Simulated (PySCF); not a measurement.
NMR parameters of SnH2Me(OEt)

SnH2Me(OEt), C3H10OSn, point group C1.

Bonds: Sn1-C4 2.135 Å, Sn1-O8 1.996 Å, O8-C9 1.398 Å, C9-C10 1.514 Å. Sn1 carries H2, H3; C4 carries H5, H6, H7; C9 carries H11, H12; C10 carries H13, H14, H15.

GIAO calculations in PySCF on the PBE0-D3(BJ)/def2-SVP structure: isolated species, scalar relativity only through the core potential, equivalent atoms averaged; basis pcSseg-1 (def2-TZVP on Sn).

Question: Give the isotropic shieldings (ppm) with KT2, PBE0.

Answer: 
```json
{"atoms": "O8", "environment": "oxygen bonded to C, Sn", "KT2": "277.3", "PBE0": "301.3"}
{"atoms": "C9", "environment": "carbon bonded to C, O, 2 H", "KT2": "115.1", "PBE0": "118.8"}
{"atoms": "C10", "environment": "carbon bonded to C, 3 H", "KT2": "160.8", "PBE0": "162.3"}
{"atoms": "C4", "environment": "carbon bonded to Sn, 3 H", "KT2": "188.6", "PBE0": "191.2"}
{"atoms": "H2/H3", "environment": "hydrogen on a Sn bonded to C, O", "KT2": "25.48", "PBE0": "25.77"}
{"atoms": "H11/H12", "environment": "hydrogen on a carbon bonded to C, O", "KT2": "27.14", "PBE0": "27.51"}
{"atoms": "H13/H14/H15", "environment": "hydrogen on a carbon bonded to C", "KT2": "29.96", "PBE0": "30.04"}
{"atoms": "H5/H6/H7", "environment": "hydrogen on a carbon bonded to Sn", "KT2": "30.67", "PBE0": "30.81"}
{"atoms": "HOMO–LUMO gap (eV)", "environment": "–", "KT2": "4.85", "PBE0": "7.18"}
```

Question: And the chemical shifts, against references computed in the same way?

Answer: 
```json
{"atoms": "O8", "nucleus, reference": "17O, H2O", "KT2": "53.3", "PBE0": "33.3"}
{"atoms": "C9", "nucleus, reference": "13C, TMS", "KT2": "68.1", "PBE0": "65.6"}
{"atoms": "C10", "nucleus, reference": "13C, TMS", "KT2": "22.4", "PBE0": "22.1"}
{"atoms": "C4", "nucleus, reference": "13C, TMS", "KT2": "-5.4", "PBE0": "-6.8"}
{"atoms": "H2/H3", "nucleus, reference": "1H, TMS", "KT2": "5.70", "PBE0": "5.50"}
{"atoms": "H11/H12", "nucleus, reference": "1H, TMS", "KT2": "4.03", "PBE0": "3.76"}
{"atoms": "H13/H14/H15", "nucleus, reference": "1H, TMS", "KT2": "1.22", "PBE0": "1.22"}
{"atoms": "H5/H6/H7", "nucleus, reference": "1H, TMS", "KT2": "0.51", "PBE0": "0.46"}
```

Question: Which part of the shielding of O8 depends on the functional?

Answer: Diamagnetic: KT2 401, PBE0 401 ppm; paramagnetic: KT2 -124, PBE0 -99 ppm. The diamagnetic part, set mainly by inner electrons, hardly moves; the paramagnetic part goes with low-lying magnetically allowed excitations and carries the spread.

Sn is described by an effective core potential, so it has no shielding of its own here; spin–orbit effects on the atoms bonded to it, which can be large, are absent, and the values of these neighbours are rough. Experimental scales use liquid or dissolved standards, which lie at an offset from isolated H2O (liquid H2O: subtract about 36 ppm).

Wall time of the runs with 15 atoms in the input: PBE0/pcSseg-1 Sn:def2-TZVP NMR shielding, 62 s; KT2/pcSseg-1 Sn:def2-TZVP NMR shielding, 76 s. They ran on one thread of AMD EPYC. Each time covers all that its run computed. The hosts were shared with other jobs, which can slow a run.
